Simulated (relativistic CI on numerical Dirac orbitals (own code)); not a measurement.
## Cn92+: q coefficients and field-shift factors

Computed by Dirac-Coulomb-Breit CI, KLI orbitals optimised for each configuration, derivatives by finite differences, unscaled Slater integrals, QED left out (own radial code, finite nucleus).

CI space (outside the closed core [Ne]): 3s²3p⁶3d², 3s²3p⁵3d³, 3s²3p⁴3d⁴, 3s3p⁶3d³, 3s3p⁵3d⁴, 3s²3p⁶3d4s, 3s²3p⁶3d4p, 3s²3p⁶4s². Levels of other configurations are missing.

With x = (α/α₀)² − 1 an excitation energy changes as ω = ω₀ + qx; K = 2q/ω₀ is the relative enhancement. Terms are leading LS components, so labels can repeat. The field-shift factor is F = δν/δ⟨r²⟩ for the transition from the lowest level.

Lowest level 3s²3p⁶3d² ³F2.

```csv
Level,ω₀ (cm⁻¹),q (cm⁻¹),K,F (GHz/fm²)
3s²3p⁶3d² ³P0,354288,60880,0.344,24.1
3s²3p⁵3d³ ³D°2,3958143,521600,0.264,851
3s²3p⁵3d³ ³P°1,4068968,551700,0.271,859
3s²3p⁵3d³ ³F°3,4084094,504200,0.247,861
3s²3p⁵3d³ ³P°0,4095854,555800,0.271,847
3s²3p⁶3d² ³F3,4113776,4.374e+06,2.13,1160
3s²3p⁶3d² ³P2,4256273,4.383e+06,2.06,1150
3s²3p⁶3d² ¹G4,4294163,4.353e+06,2.03,1160
3s²3p⁶3d² ³P1,4346653,4.421e+06,2.03,1160
3s²3p⁵3d³ ⁵F°3,7927317,4.867e+06,1.23,2020
3s²3p⁵3d³ ⁵G°4,7996147,4.845e+06,1.21,2030
3s²3p⁵3d³ ³P°2,8026875,4.873e+06,1.21,2010
3s²3p⁴3d⁴ ³P2,8027889,1.068e+06,0.266,1820
```

At this charge energies of transitions that change n are usually good to better than 1 %, and those within a shell (Δn = 0) to a few per cent.
